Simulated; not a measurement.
A set of 12 reactions (ligand exchange), with CCSD(T)/CBS values in kJ/mol:

| reaction | ΔE |
| --- | --- |
| `OB(F)[SiH3]` + `CNCS` → `CNCS[SiH3]` + `OBF` | -93.7 |
| `CBC=[Se]` + `O[SiH](O)F` → `CBO[SiH](O)F` + `C=[Se]` | -107.8 |
| `OC(=S)[O][GeH3]` + `[SiH3][SeH]` → `[SiH3][Se][GeH3]` + `OC(O)=S` | -30.8 |
| `CB[SiH2]C` + `[SiH3]N[SiH3]` → `CBN([SiH3])[SiH3]` + `C[SiH3]` | -143.7 |
| `B[CH](B)[AlH2]` + `O[SiH2]S[SiH3]` → `BO[SiH2]S[SiH3]` + `B[CH2][AlH2]` | -73.8 |
| `[SiH3][SiH2][SiH2][SiH2][SiH2][SiH3]` + CH₃SH → `CS[SiH2][SiH3]` + `[SiH3][SiH2][SiH2][SiH3]` | -38.0 |
| `O[SiH](F)O[SiH2]Cl` + `CO[SiH2]N` → `CO[SiH2]N[SiH2]Cl` + `O[SiH](O)F` | 47.7 |
| `[GaH2][SeH]` + `OCC(F)(F)F` → `FC(F)(F)C[O][GaH2]` + H₂Se | 44.0 |
| `[BH2][GeH2][CH2][SiH3]` + `CCS` → `CCS[SiH3]` + `[BH2][GeH2][CH3]` | -50.2 |
| `FC(F)[SiH3]` + `[AlH2][O]CS` → `[AlH2][O]CS[SiH3]` + `FCF` | -91.9 |
| `BC[SiH](N)Cl` + `COCN` → `BNCOC` + `C[SiH](N)Cl` | -128.7 |
| `CC(C)(C)[O][AlH2]` + `C=C(N)[SiH3]` → `C=C([SiH3])[NH][AlH2]` + `CC(C)(C)O` | 35.8 |

Gas-phase electronic energies from the program, PBE0-D4/def2-TZVP geometries. CBS: MP2 limit from def2 TZ/QZ plus the TZ coupled-cluster correction, frozen cores. This one scheme is used for every species. DFT in def2-TZVPP. B3LYP here is the variant with VWN-RPA as its local correlation; programs differ in this. For Ga, Ge, Se outer-core shells are correlated without core-valence functions, which leaves a few kJ/mol of doubt a bond. Scalar relativity is left out up to krypton. Each species was taken in one conformer, which may not be the lowest. Close contacts that the SMILES don't draw, and that count in the energies: H···Al 2.01 Å in `B[CH](B)[AlH2]`; S···Al 2.54 Å in `[AlH2][O]CS`; S···Al 2.50 Å in `[AlH2][O]CS[SiH3]`.

Problem. Give the mean, mean absolute and largest difference (level minus CCSD(T)/CBS, kJ/mol) for: PBE-D4, r2SCAN-D4, B3LYP-D4, ωB97X-V, ωB97M-V, PBE, r2SCAN, HF/def2-TZVPP, MP2/def2-TZVPP, SCS-MP2/def2-TZVPP, CCSD/def2-TZVPP, HF/def2-QZVPP, MP2/CBS(def2), CCSD/CBS(def2). (Best estimate.)

Solution. Computed: 
| level | mean | mean absolute | largest |
| --- | --- | --- | --- |
| PBE-D4 | 3.8 | 6.9 | 18.8 |
| r2SCAN-D4 | 1.8 | 3.2 | 11.4 |
| B3LYP-D4 | -0.7 | 3.3 | -12.7 |
| ωB97X-V | 1.0 | 3.3 | 6.3 |
| ωB97M-V | 0.1 | 1.6 | 5.6 |
| PBE | 4.3 | 7.5 | 17.2 |
| r2SCAN | 2.0 | 3.7 | 11.4 |
| HF/def2-TZVPP | -4.3 | 12.2 | -41.1 |
| MP2/def2-TZVPP | -2.8 | 3.2 | -9.0 |
| SCS-MP2/def2-TZVPP | -2.9 | 4.3 | -9.3 |
| CCSD/def2-TZVPP | -0.4 | 3.3 | -8.5 |
| HF/def2-QZVPP | -4.3 | 12.5 | -41.5 |
| MP2/CBS(def2) | -2.6 | 4.3 | -11.9 |
| CCSD/CBS(def2) | -0.1 | 2.1 | -5.7 |

The largest T1 diagnostic in the set is 0.018, for `CBC=[Se]` (customary mark 0.02).

CCSD(T)/CBS is a level of theory with its own doubt, and the functionals carry their triple-zeta basis error, so these figures describe this set and don't rank the functionals.

Wall-clock times of runs on species here (3 to 20 atoms): PBE-D4/def2-TZVPP single point (47 runs), 0.4 to 8 s each on 2 to 4 threads, plus one NVIDIA H100 GPU for 4 of the runs; B97M-V/def2-TZVPP single point (32 runs), 0.9 to 17 s each on 2 to 4 threads, plus one NVIDIA H100 GPU for 3 of the runs; CCSD(T)/def2-QZVPP single point (10 runs), 5.5 to 80 s each on 2 to 4 threads, plus one NVIDIA H100 GPU for 5 of the runs; PBE0-D4/def2-TZVP vibrational analysis (29 runs), 4.5 s to 6.6 min each on 2 to 4 threads, plus one NVIDIA H100 GPU for 2 of the runs. They ran on various AMD EPYC, Arm Neoverse and Intel Xeon processors (where recorded). Some hosts and some GPUs were shared, and the program was a development build.
